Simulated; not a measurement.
Reactions of C₂H₆SeSi, SMILES `C=C([SiH3])[SeH]`.

Isolated molecules relaxed with PBE0-D4/def2-TZVP; ΔE leaves out vibrations. CBS: MP2 limit from def2 TZ/QZ plus the TZ coupled-cluster correction, frozen cores. This one scheme is used for every species. DFT in def2-TZVPP. For Se, Ti outer-core shells are correlated without core-valence functions, which leaves a few kJ/mol of doubt a bond. Scalar relativity is left out up to krypton. Each species was taken in one conformer, which may not be the lowest.

```tsv
reaction	PBE-D4 (kJ/mol)	ωB97X-V (kJ/mol)
`C=C([SiH3])[SeH]` + CH₃SH → `C=C([SiH3])SC` + H₂Se	-9	-6
`C=C([SiH3])[SeH]` + `C[SiH](F)F` → `F[SiH](F)[SeH]` + `C=C(C)[SiH3]`	-44	-47
`C=C([SiH3])[SeH]` + `[NH2][Ti]([OH])([OH])[OH]` → `[OH][Ti]([OH])([OH])[SeH]` + `C=C(N)[SiH3]`	-36	-29
`C=C([SiH3])[SeH]` + `COC(F)F` → `COC(F)[SeH]` + `C=C(F)[SiH3]`	60	63
```

(1) Give the CCSD(T)/CBS values in the same order. (Best estimate.)

Largest T1 diagnostic: 0.024, for `[NH2][Ti]([OH])([OH])[OH]`.

Results:

(1) Computed: -4, -45, -22, 69 kJ/mol.

Wall times of runs on species here: CCSD(T)/def2-TZVPP single point (12 runs), 1.4 s to 4.7 min each. They ran on 2 to 4 threads of various AMD EPYC, Arm Neoverse and Intel Xeon processors (where recorded), plus one NVIDIA H100 GPU for 2 of the runs. Some shared hosts and GPUs; development build.
